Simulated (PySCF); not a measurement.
Br3Sb, charge -1, doublet, geometry from GFN2-xTB (a state made from the parent by changing its charge; the spin is typed, not shown lowest) (all electrons, no relativity) (in this run its highest filled SCF level lies above zero, so its values depend strongly on the basis, on diffuse functions most of all); PySCF with HF/STO-3G.

A correct input:

PySCF was given this input:
```python
from pyscf import gto, scf

mol = gto.M(
    atom='''
Sb    0.484375   -0.140749    0.023081
Br   -0.138743   -2.907342    0.001305
Br    1.438323    2.529712    0.060622
Br   -2.005383    0.582722   -0.095559
''',
    basis='sto-3g',
    charge=-1,
    spin=1,
    verbose=4,
)

mf = scf.UHF(mol)
mf.kernel()
```

It converges to -13885.36778 Eh.

Edit:
```diff
 ''',
-    basis='sto-3g',
+    basis='sto-g',
     charge=-1,
```

Question: Predict the outcome of the edited job.

Answer: The basis name is misspelt as sto-g. The program stops before any SCF cycle: `pyscf.lib.exceptions.BasisNotFoundError: sto-g`.

Edit:
```diff
     spin=1,
+    max_memory=4,
 )
```

Question: Predict the outcome of the edited job.

Answer: max_memory was typed in GB, but PySCF reads MB. The program accepts it and gives the same energy as the correct input, -13885.36778 Eh, so here the slip does no harm.

Edit:
```diff
     basis='sto-3g',
-    charge=-1,
     spin=1,
```

Question: What happens when this is run?

Answer: The charge was left out. The program stops before any SCF cycle: `RuntimeError: Electron number 156 and spin 1 are not consistent`.

Edit:
```diff
     charge=-1,
-    spin=1,
+    spin=3,
 )
```

Question: What does the program do after this edit?

Answer: The spin was typed as 3, another state of the same parity. The run ends without an error, but with the wrong result: -13885.27086 Eh against -13885.36778 Eh for the correct input (60.82 kcal/mol). Signs: electrons (alpha, beta) 80, 77 in place of 79, 78; <S^2> 3.77 in place of 0.76.

Edit:
```diff
     atom='''
-Sb    0.484375   -0.140749    0.023081
-Br   -0.138743   -2.907342    0.001305
-Br    1.438323    2.529712    0.060622
-Br   -2.005383    0.582722   -0.095559
+Sb    0.48437488   -0.14074905    0.02308116
+Sb    0.48437488   -0.14074905    0.02308116
+Br   -0.13874346   -2.90734237    0.00130489
+Br    1.43832259    2.52971228    0.06062194
+Br   -2.00538253    0.58272157   -0.09555938
 ''',
```

Question: What happens when this is run?

Answer: The line of atom 1 was pasted twice. The program stops before any SCF cycle: `RuntimeError: Electron number 208 and spin 1 are not consistent`.
